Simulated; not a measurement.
Isolated molecules relaxed with PBE0-D4/def2-TZVP; ΔE leaves out vibrations. CCSD(T)/CBS adds triple-zeta CCSD(T) − MP2 to the extrapolated MP2 energy (def2 sets, frozen cores). Functionals use def2-TZVPP. One conformer a species, not always the lowest.

`C[SiH2]SB(O)O` + `O[SiH2]F` → `C[SiH2]O[SiH2]F` + `OB(O)S`  (ligand exchange at the Si–S bond)

```csv
species,r2SCAN-D4 energy (Eh)
`C[SiH2]SB(O)O`,-905.43379
`O[SiH2]F`,-466.46153
`C[SiH2]O[SiH2]F`,-796.49998
`OB(O)S`,-575.40966
```

Work out ΔE.

ΔE = (-796.49998) + (-575.40966) − (-905.43379) − (-466.46153) = -0.01432 Eh = -0.39 eV. CCSD(T)/CBS gives -0.42 eV.

Largest T1 diagnostic among the species: 0.012.

In def2-TZVPP, CCSD(T) changes the Hartree–Fock value by +0.24 eV (the triples alone add +0.05 eV) and MP2 changes it by +0.29 eV. From PBE to PBE0 (25 % exact exchange), in def2-TZVPP and without D4, ΔE moves by −0.04 eV.

Wall times of runs on species here: PBE0-D4/def2-TZVP vibrational analysis (3 runs), 38 s to 4.7 min each. They ran on 2 to 4 threads of Arm Neoverse N1 (where recorded). Some shared hosts; development build.
